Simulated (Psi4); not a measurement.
Here is a job for Psi4: OCS with its C–S bond stretched to twice its length, run as a spin-restricted closed-shell singlet. Open-shell states, which can lie lower at this distance, were not tried.
```
memory 2 GB

molecule {
0 1
O    -0.00000000   -0.00000000   -1.66686897
C    -0.00000000   -0.00000000   -0.51282480
S     0.00000000    0.00000000    2.56431238
}

set {
  basis 6-31g**
}

energy('cam-b3lyp')
print_variables()
```

Task: What is the computed nuclear repulsion energy (CAM-B3LYP/6-31G** (Psi4 1.11))?

Result: 54.5276 Eh

Task: Predict the total energy from CAM-B3LYP/6-31G**.

Result: -511.313078 Ha

Task: Predict the number of basis functions from CAM-B3LYP/6-31G**.

Result: 49
